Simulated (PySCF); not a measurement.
Fe(Cp)(CO)2(Me) (C8H8FeO2), SMILES [CH3][Fe+](<-[C-]#[O+])<-[C-]#[O+].c1cc[cH-]c1 (of its parts, which are bonded in the computed structure), neutral, multiplicity 1. Atoms are numbered in the order given.

```xyz
19

Fe    -0.1085    -0.0510     0.0000
C      1.8089    -1.0119     0.0000
C      1.6825    -0.1930     1.1527
C      1.4994     1.1611     0.7072
C      1.4994     1.1611    -0.7072
C      1.6825    -0.1930    -1.1527
H      1.9302    -2.0927     0.0000
H      1.7282    -0.5278     2.1869
H      1.3721     2.0322     1.3474
H      1.3721     2.0322    -1.3474
H      1.7282    -0.5278    -2.1869
O     -1.9425     0.5788    -2.1685
C     -1.2277     0.3384    -1.3017
O     -1.9425     0.5788     2.1685
C     -1.2277     0.3384     1.3017
C     -0.9047    -1.9294     0.0000
H     -0.5495    -2.4621    -0.8955
H     -2.0051    -1.9565     0.0000
H     -0.5495    -2.4621     0.8955
```

The structure is a stationary point at B3LYP-D3(BJ)/def2-SVP. The multiplicity is an assumed one; other spin states were not compared. The isomer is the one that the SMILES or the coordinates give; other isomers of the formula were not compared.

Level of theory: r2SCAN/def2-SVP run with PySCF.

Atomic charges (e):

```
atom  Mulliken  Löwdin  meta-Löwdin
----  --------  ------  -----------
Fe1      -0.43   -0.32         0.71
C2        0.00    0.01        -0.15
C3        0.02   -0.02        -0.20
C4       -0.01   -0.01        -0.17
C5       -0.01   -0.01        -0.17
C6        0.02   -0.02        -0.20
H7        0.04    0.04         0.13
H8        0.05    0.04         0.13
H9        0.05    0.04         0.13
H10       0.05    0.04         0.13
H11       0.05    0.04         0.13
O12      -0.08   -0.01        -0.23
C13       0.16    0.13         0.10
O14      -0.08   -0.01        -0.23
C15       0.16    0.13         0.11
C16      -0.11   -0.13        -0.50
H17       0.03    0.01         0.09
H18       0.04    0.02         0.09
H19       0.03    0.01         0.09
```
